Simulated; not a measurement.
`[BH2][GeH]([F])[GaH2]` + `CCNC(C)(C)C` → `BN(CC)C(C)(C)C` + `[F][GeH2][GaH2]`  (cleavage of the B–Ge bond)

Calculated with an electronic-structure code (gas phase, PBE0-D4/def2-TZVP geometries, no zero-point term in ΔE). CBS: MP2 limit from def2 TZ/QZ plus the TZ coupled-cluster correction, frozen cores. Functionals use def2-TZVPP. B3LYP here is the variant with VWN-RPA as its local correlation; programs differ in this. HSE06 is defined as in plane-wave codes. For Ga, Ge outer-core shells are correlated without core-valence functions, which leaves a few kJ/mol of doubt a bond. Scalar relativity is left out up to krypton. Each species was taken in one conformer, which may not be the lowest.

| level | ΔE (kJ/mol) | difference from CCSD(T)/CBS |
| --- | --- | --- |
| PBE-D4 | -150.2 | 2.9 |
| B97M-V | -154.0 | -0.9 |
| CAM-B3LYP-D4 | -159.9 | -6.8 |
| B2PLYP | -154.2 | -1.1 |
| PBE0 | -146.4 | 6.7 |
| B3LYP | -147.3 | 5.8 |
| HSE06 | -146.2 | 6.9 |
| RPA@PBE/def2-TZVPP | -156.5 | -3.4 |
| HF/def2-TZVPP | -138.4 | 14.7 |
| CCSD/def2-TZVPP | -153.1 | 0.0 |
| CCSD(T)/CBS | -153.1 | 0 |

Largest T1 diagnostic among the species: 0.014.

Leaving LDA and LC-ωPBE aside and taking each functional with its dispersion term where it has one, the values, not all of them listed here, spread over 9.7 kJ/mol, from CAM-B3LYP-D4 to HSE06-D4. LDA lies −23.0 kJ/mol from PBE without D4. From BLYP to BHLYP (50 % exact exchange), in def2-TZVPP and without D4, ΔE moves by −5.0 kJ/mol. At CCSD(T), def2-SVP lies −21.8 kJ/mol from the extrapolated value and def2-TZVPP −4.0 kJ/mol.

CCSD(T)/CBS has its own doubt, a few kJ/mol and more with outer-core shells, so smaller differences from it don't rank the levels.

Wall-clock times of runs on species here (7 to 24 atoms): PBE0-D4/def2-TZVPP single point (4 runs), 1.1 to 3.4 s each on 2 to 4 threads, plus one NVIDIA H100 GPU for 2 of the runs; PBE0-D4/def2-TZVP vibrational analysis (2 runs), 43 to 79 s each on 2 to 4 threads. They ran on AMD EPYC 7R13 or AMD EPYC 9R05 (where recorded). Some hosts and some GPUs were shared, and the program was a development build.
